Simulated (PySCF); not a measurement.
PySCF job for CH8FNSi2, SMILES F[Si@H](C)N[SiH3], PBE0/def2-TZVP. Geometry optimised at PBE0-D3(BJ)/def2-SVP. The structure was generated by enumeration; whether it is a known compound was not checked. One conformer was computed; it need not be the lowest.

```python
import numpy as np
from pyscf import gto, scf, dft, lo
from pyscf.data import radii
from pyscf.prop.polarizability import rks as pol

mol = gto.M(
    atom='''
    C     1.70371242    0.97141894   -0.65330122
    Si    0.91144554   -0.59345482   -0.04503621
    F     1.24257885   -0.70308811    1.55090106
    N    -0.79273325   -0.61236132   -0.32115438
    Si   -1.97142889    0.67016747   -0.22503406
    H     1.53716657    1.10497919   -1.73297895
    H     1.30245393    1.85263943   -0.13038858
    H     2.78874077    0.93875372   -0.47111247
    H     1.47767304   -1.82440882   -0.66095821
    H    -1.18515844   -1.54680940   -0.41311145
    H    -2.79701402    0.73912494   -1.47042283
    H    -1.23066903    1.95336698   -0.05677182
    H    -2.90977744    0.49418538    0.92650659
    ''',
    basis='def2-TZVP',
    charge=0,
    spin=0,
    max_memory=1600,
    verbose=4,
)
mf = dft.RKS(mol, xc='pbe0').density_fit(auxbasis='def2-universal-jkfit')
mf.grids.level = 3
mf.conv_tol = 1e-10
mf.max_cycle = 100
mf.kernel()
mf.analyze()

# [left out here: the lines that compute and print the populations, bond orders and multipoles]
```

It prints:

```
[...]
MO #162 energy= 2.90348091595007   occ= 0
MO #163 energy= 3.00678147817866   occ= 0
MO #164 energy= 3.14062360470643   occ= 0
MO #165 energy= 3.1689017353715    occ= 0
MO #166 energy= 3.24647916896598   occ= 0
MO #167 energy= 3.28446822681645   occ= 0
MO #168 energy= 3.31459673585512   occ= 0
MO #169 energy= 3.3398606712731    occ= 0
MO #170 energy= 3.36776519619681   occ= 0
MO #171 energy= 3.41831090878515   occ= 0
MO #172 energy= 3.44551711336235   occ= 0
MO #173 energy= 3.55977971868301   occ= 0
MO #174 energy= 3.58211256488598   occ= 0
MO #175 energy= 3.59993653073726   occ= 0
MO #176 energy= 3.75372798424812   occ= 0
MO #177 energy= 4.04267718820589   occ= 0
MO #178 energy= 4.1091190308175    occ= 0
MO #179 energy= 4.22252299272996   occ= 0
MO #180 energy= 4.22958676865508   occ= 0
MO #181 energy= 4.23865191354343   occ= 0
MO #182 energy= 4.24913407013377   occ= 0
MO #183 energy= 4.2604538622917    occ= 0
MO #184 energy= 4.30092891680361   occ= 0
MO #185 energy= 4.38053498910738   occ= 0
MO #186 energy= 4.4247817651155    occ= 0
MO #187 energy= 4.7887815414605    occ= 0
MO #188 energy= 4.89331765028765   occ= 0
MO #189 energy= 4.95356108889924   occ= 0
MO #190 energy= 5.13887509505526   occ= 0
MO #191 energy= 5.21170463916224   occ= 0
MO #192 energy= 5.4929087552884    occ= 0
MO #193 energy= 6.19795145604277   occ= 0
MO #194 energy= 6.24974136545086   occ= 0
MO #195 energy= 6.27468521314637   occ= 0
MO #196 energy= 6.4186204969535    occ= 0
MO #197 energy= 6.63964474120251   occ= 0
MO #198 energy= 6.67108154614403   occ= 0
MO #199 energy= 6.90980334661757   occ= 0
MO #200 energy= 6.91052903081348   occ= 0
MO #201 energy= 6.93229667192814   occ= 0
MO #202 energy= 6.93686829165922   occ= 0
MO #203 energy= 6.96728963194345   occ= 0
MO #204 energy= 7.00206035530648   occ= 0
MO #205 energy= 7.26024144940754   occ= 0
MO #206 energy= 8.38047973176986   occ= 0
MO #207 energy= 8.3857674437818    occ= 0
MO #208 energy= 8.61543122768497   occ= 0
MO #209 energy= 8.64194637059355   occ= 0
MO #210 energy= 8.79567318358416   occ= 0
MO #211 energy= 11.0980041173025   occ= 0
MO #212 energy= 11.775768826114    occ= 0
MO #213 energy= 22.2583413648998   occ= 0
MO #214 energy= 31.987563221814    occ= 0
MO #215 energy= 57.0660111083061   occ= 0
 ** Mulliken pop on meta-lowdin orthogonal AOs  **
 ** Mulliken pop  **
pop of  0 C 1s            1.99990
pop of  0 C 2s            1.08607
pop of  0 C 3s            0.00167
pop of  0 C 4s            0.00314
pop of  0 C 5s            0.00022
pop of  0 C 2px           1.16300
pop of  0 C 2py           1.21594
pop of  0 C 2pz           1.14790
pop of  0 C 3px           0.00143
pop of  0 C 3py           0.00190
pop of  0 C 3pz           0.00157
pop of  0 C 4px           0.00039
pop of  0 C 4py           0.00079
pop of  0 C 4pz           0.00044
pop of  0 C 3dxy          0.00112
pop of  0 C 3dyz          0.00081
pop of  0 C 3dz^2         0.00136
pop of  0 C 3dxz          0.00093
pop of  0 C 3dx2-y2       0.00093
pop of  0 C 4dxy          0.00021
pop of  0 C 4dyz          0.00033
pop of  0 C 4dz^2         0.00035
pop of  0 C 4dxz          0.00011
pop of  0 C 4dx2-y2       0.00053
pop of  0 C 4f-3          0.00006
pop of  0 C 4f-2          0.00004
pop of  0 C 4f-1          0.00015
pop of  0 C 4f+0          0.00096
pop of  0 C 4f+1          0.00019
pop of  0 C 4f+2          0.00008
pop of  0 C 4f+3          0.00090
pop of  1 Si 1s           1.99999
pop of  1 Si 2s           1.99972
pop of  1 Si 3s           0.92128
pop of  1 Si 4s           0.00537
pop of  1 Si 5s           0.00033
pop of  1 Si 2px          1.99989
pop of  1 Si 2py          1.99990
pop of  1 Si 2pz          1.99988
pop of  1 Si 3px          0.58172
pop of  1 Si 3py          0.76015
pop of  1 Si 3pz          0.48280
pop of  1 Si 4px          0.00788
pop of  1 Si 4py          0.00920
pop of  1 Si 4pz          0.01261
pop of  1 Si 5px          0.00155
pop of  1 Si 5py          0.00088
pop of  1 Si 5pz          0.00182
pop of  1 Si 6px          0.00015
pop of  1 Si 6py          0.00008
pop of  1 Si 6pz          0.00011
pop of  1 Si 3dxy         0.00561
pop of  1 Si 3dyz         0.01347
pop of  1 Si 3dz^2        0.00942
pop of  1 Si 3dxz         0.01889
pop of  1 Si 3dx2-y2      0.00837
pop of  1 Si 4dxy         0.00250
pop of  1 Si 4dyz         0.00223
pop of  1 Si 4dz^2        0.00394
pop of  1 Si 4dxz         0.00214
pop of  1 Si 4dx2-y2      0.00253
pop of  1 Si 4f-3         0.00009
pop of  1 Si 4f-2         0.00016
pop of  1 Si 4f-1         0.00072
pop of  1 Si 4f+0         0.00110
pop of  1 Si 4f+1         0.00099
pop of  1 Si 4f+2         0.00075
pop of  1 Si 4f+3         0.00065
pop of  2 F 1s            1.99997
pop of  2 F 2s            1.85265
pop of  2 F 3s            0.00278
pop of  2 F 4s            0.00050
pop of  2 F 5s            0.00007
pop of  2 F 2px           1.92108
pop of  2 F 2py           1.93341
pop of  2 F 2pz           1.79573
pop of  2 F 3px           0.00215
pop of  2 F 3py           0.00285
pop of  2 F 3pz           0.00065
pop of  2 F 4px           0.00041
pop of  2 F 4py           0.00029
pop of  2 F 4pz           0.00156
pop of  2 F 3dxy          0.00011
pop of  2 F 3dyz          0.00160
pop of  2 F 3dz^2         0.00403
pop of  2 F 3dxz          0.00192
pop of  2 F 3dx2-y2       0.00010
pop of  2 F 4dxy          0.00003
pop of  2 F 4dyz          0.00025
pop of  2 F 4dz^2         0.00075
pop of  2 F 4dxz          0.00032
pop of  2 F 4dx2-y2       0.00002
pop of  2 F 4f-3          0.00000
pop of  2 F 4f-2          0.00001
pop of  2 F 4f-1          0.00005
pop of  2 F 4f+0          0.00013
pop of  2 F 4f+1          0.00007
pop of  2 F 4f+2          0.00001
pop of  2 F 4f+3          0.00000
pop of  3 N 1s            1.99993
pop of  3 N 2s            1.35850
pop of  3 N 3s            0.00113
pop of  3 N 4s            0.00255
pop of  3 N 5s            0.00018
pop of  3 N 2px           1.39093
pop of  3 N 2py           1.30397
pop of  3 N 2pz           1.71585
pop of  3 N 3px           0.00122
pop of  3 N 3py           0.00113
pop of  3 N 3pz           0.01937
pop of  3 N 4px           0.00243
pop of  3 N 4py           0.00124
pop of  3 N 4pz           0.00031
pop of  3 N 3dxy          0.00076
pop of  3 N 3dyz          0.00019
pop of  3 N 3dz^2         0.00274
pop of  3 N 3dxz          0.00038
pop of  3 N 3dx2-y2       0.00064
pop of  3 N 4dxy          0.00024
pop of  3 N 4dyz          0.00013
pop of  3 N 4dz^2         0.00036
pop of  3 N 4dxz          0.00012
pop of  3 N 4dx2-y2       0.00020
pop of  3 N 4f-3          0.00014
pop of  3 N 4f-2          0.00005
pop of  3 N 4f-1          0.00040
pop of  3 N 4f+0          0.00048
pop of  3 N 4f+1          0.00047
pop of  3 N 4f+2          0.00006
pop of  3 N 4f+3          0.00062
pop of  4 Si 1s           1.99999
pop of  4 Si 2s           1.99971
pop of  4 Si 3s           1.04816
pop of  4 Si 4s           0.00351
pop of  4 Si 5s           0.00019
pop of  4 Si 2px          1.99988
pop of  4 Si 2py          1.99988
pop of  4 Si 2pz          1.99989
pop of  4 Si 3px          0.73589
pop of  4 Si 3py          0.67603
pop of  4 Si 3pz          0.85208
pop of  4 Si 4px          0.00823
pop of  4 Si 4py          0.00903
pop of  4 Si 4pz          0.00996
pop of  4 Si 5px          0.00080
pop of  4 Si 5py          0.00082
pop of  4 Si 5pz          0.00051
pop of  4 Si 6px          0.00007
pop of  4 Si 6py          0.00007
pop of  4 Si 6pz          0.00003
pop of  4 Si 3dxy         0.00867
pop of  4 Si 3dyz         0.00878
pop of  4 Si 3dz^2        0.00700
pop of  4 Si 3dxz         0.01471
pop of  4 Si 3dx2-y2      0.00394
pop of  4 Si 4dxy         0.00174
pop of  4 Si 4dyz         0.00012
pop of  4 Si 4dz^2        0.00104
pop of  4 Si 4dxz         0.00274
pop of  4 Si 4dx2-y2      0.00161
pop of  4 Si 4f-3         0.00011
pop of  4 Si 4f-2         0.00021
pop of  4 Si 4f-1         0.00005
pop of  4 Si 4f+0         0.00017
pop of  4 Si 4f+1         0.00117
pop of  4 Si 4f+2         0.00031
pop of  4 Si 4f+3         0.00056
pop of  5 H 1s            0.85499
pop of  5 H 2s            0.00356
pop of  5 H 3s            0.00215
pop of  5 H 2px           0.00005
pop of  5 H 2py           0.00010
pop of  5 H 2pz           0.00065
pop of  6 H 1s            0.85379
pop of  6 H 2s            0.00368
pop of  6 H 3s            0.00221
pop of  6 H 2px           0.00011
pop of  6 H 2py           0.00052
pop of  6 H 2pz           0.00016
pop of  7 H 1s            0.85205
pop of  7 H 2s            0.00395
pop of  7 H 3s            0.00216
pop of  7 H 2px           0.00064
pop of  7 H 2py           0.00009
pop of  7 H 2pz           0.00004
pop of  8 H 1s            1.12183
pop of  8 H 2s            0.00349
pop of  8 H 3s            0.00101
pop of  8 H 2px           0.00082
pop of  8 H 2py           0.00322
pop of  8 H 2pz           0.00076
pop of  9 H 1s            0.74074
pop of  9 H 2s            0.00479
pop of  9 H 3s            0.00360
pop of  9 H 2px           0.00032
pop of  9 H 2py           0.00063
pop of  9 H 2pz           0.00142
pop of  10 H 1s           1.09994
pop of  10 H 2s           0.00329
pop of  10 H 3s           0.00120
pop of  10 H 2px          0.00122
pop of  10 H 2py          0.00012
pop of  10 H 2pz          0.00299
pop of  11 H 1s           1.09161
pop of  11 H 2s           0.00278
pop of  11 H 3s           0.00057
pop of  11 H 2px          0.00095
pop of  11 H 2py          0.00290
pop of  11 H 2pz          0.00009
pop of  12 H 1s           1.09948
pop of  12 H 2s           0.00345
pop of  12 H 3s           0.00126
pop of  12 H 2px          0.00159
pop of  12 H 2py          0.00025
pop of  12 H 2pz          0.00257
 [note: PySCF takes these on meta-Lowdin orbitals]
 ** Mulliken atomic charges  **
charge of    0C =     -0.63343
charge of    1Si =      1.14114
charge of    2F =     -0.52352
charge of    3N =     -0.80672
charge of    4Si =      0.60233
charge of    5H =      0.13849
charge of    6H =      0.13953
charge of    7H =      0.14106
charge of    8H =     -0.13113
charge of    9H =      0.24851
charge of   10H =     -0.10876
charge of   11H =     -0.09891
charge of   12H =     -0.10860
Dipole moment(X, Y, Z, Debye): -0.46472, -0.00922, -1.59994
Mulliken charges [-0.524   0.6113 -0.3386 -0.5141  0.238   0.1445  0.1512  0.1492 -0.0578
  0.2305 -0.0322 -0.0291 -0.0289] spin [0. 0. 0. 0. 0. 0. 0. 0. 0. 0. 0. 0. 0.]
lowdin charges [-0.449   0.0708 -0.0254 -0.2084  0.1759  0.1368  0.1362  0.1379 -0.0382
  0.185  -0.0443 -0.0335 -0.0438] spin [0. 0. 0. 0. 0. 0. 0. 0. 0. 0. 0. 0. 0.]
meta_lowdin charges [-0.6334  1.1411 -0.5235 -0.8067  0.6023  0.1385  0.1395  0.1411 -0.1311
  0.2485 -0.1088 -0.0989 -0.1086] spin [0. 0. 0. 0. 0. 0. 0. 0. 0. 0. 0. 0. 0.]
IAO charges [-0.772   1.3198 -0.555  -0.9568  0.7576  0.1666  0.1673  0.1699 -0.1649
  0.2802 -0.1411 -0.1299 -0.1416] spin [0. 0. 0. 0. 0. 0. 0. 0. 0. 0. 0. 0. 0.]
bond order C1-Si2: Mayer 1.022, Wiberg (Lowdin) 1.218
bond order Si2-F3: Mayer 1.076, Wiberg (Lowdin) 1.651
bond order Si2-N4: Mayer 1.149, Wiberg (Lowdin) 1.422
bond order Si2-Si5: Mayer 0.059, Wiberg (Lowdin) 0.205
bond order N4-Si5: Mayer 1.110, Wiberg (Lowdin) 1.420
bond order C1-H6: Mayer 0.940, Wiberg (Lowdin) 0.896
bond order C1-H7: Mayer 0.941, Wiberg (Lowdin) 0.894
bond order C1-H8: Mayer 0.944, Wiberg (Lowdin) 0.893
bond order Si2-H9: Mayer 0.943, Wiberg (Lowdin) 0.900
bond order Si2-H10: Mayer 0.026, Wiberg (Lowdin) 0.104
bond order N4-H10: Mayer 0.890, Wiberg (Lowdin) 0.874
bond order Si5-H11: Mayer 0.946, Wiberg (Lowdin) 0.963
bond order Si5-H12: Mayer 0.953, Wiberg (Lowdin) 0.949
bond order Si5-H13: Mayer 0.944, Wiberg (Lowdin) 0.964
dipole / D [-0.4647 -0.0092 -1.5999] traceless quadrupole (Buckingham) / D A [[ 1.5325  4.4126 -3.1834]
 [ 4.4126  3.6243  2.14  ]
 [-3.1834  2.14   -5.1568]]
ESP charges [-0.7646  0.9056 -0.3423 -0.7405  0.3902  0.1885  0.2172  0.195  -0.1739
  0.3554 -0.0881 -0.0625 -0.0799]
Isotropic polarizability 68.715285831
Polarizability anisotropy 15.5327657612
```

The calculation finished and met its thresholds.

Cost: around 110 core-seconds (rough).
